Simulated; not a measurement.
`C=[N][Al]([SiH3])[SiH3]` + `[OH][Al]([OH])[OH]` → `[OH][Al]([OH])[O][SiH3]` + `C=[N][AlH][SiH3]`  (cleavage of the Si–Al bond)

Computed with an electronic-structure code on PBE0-D4/def2-TZVP structures; ΔE is electronic, products minus reactants. CCSD(T)/CBS adds triple-zeta CCSD(T) − MP2 to the extrapolated MP2 energy (def2 sets, frozen cores). This one scheme is used for every species. DFT in def2-TZVPP. B3LYP here is the variant with VWN-RPA as its local correlation; programs differ in this. One conformer a species, not always the lowest.

```csv
level,ΔE (kcal/mol),difference from CCSD(T)/CBS
PBE-D4,-16.0,6.7
r2SCAN-D4,-21.2,1.5
PBE0-D4,-18.4,4.3
B3LYP-D4,-22.9,-0.2
ωB97X-V,-22.9,-0.2
ωB97M-V,-23.9,-1.2
B2PLYP,-24.0,-1.3
PBE,-16.1,6.6
r2SCAN,-21.3,1.4
PBE0,-18.6,4.1
B3LYP,-23.2,-0.5
HF/def2-TZVPP,-30.6,-7.9
MP2/def2-TZVPP,-24.4,-1.7
SCS-MP2/def2-TZVPP,-25.8,-3.1
CCSD/def2-TZVPP,-23.8,-1.1
CCSD(T)/def2-TZVPP,-22.6,0.1
HF/def2-QZVPP,-31.3,-8.6
MP2/def2-QZVPP,-24.7,-2.0
SCS-MP2/def2-QZVPP,-26.1,-3.4
HF/CBS(def2),-31.3,-8.6
MP2/CBS(def2),-24.5,-1.8
CCSD/CBS(def2),-23.9,-1.2
CCSD(T)/CBS,-22.7,0
```

Largest T1 diagnostic among the species: 0.016.

In def2-TZVPP, CCSD(T) changes the Hartree–Fock value by +8.0 kcal/mol (the triples alone add +1.2 kcal/mol) and MP2 changes it by +6.2 kcal/mol. From PBE to PBE0 (25 % exact exchange), in def2-TZVPP and without D4, ΔE moves by −2.5 kcal/mol.

CCSD(T)/CBS has its own doubt, a few kJ/mol and more with outer-core shells, so smaller differences from it don't rank the levels.

Wall times of runs on species here (7 to 13 atoms): PBE-D4/def2-TZVPP single point (4 runs), 1.2 to 3.2 s each on 2 to 4 threads; PBE0-D4/def2-TZVP relaxation (4 runs), 7.5 s to 7.6 min each on 2 to 4 threads, plus one NVIDIA H100 GPU for one of the runs. They ran on various AMD EPYC, Arm Neoverse and Intel Xeon processors. The hosts and some GPUs were shared with other jobs. The program was a development build.
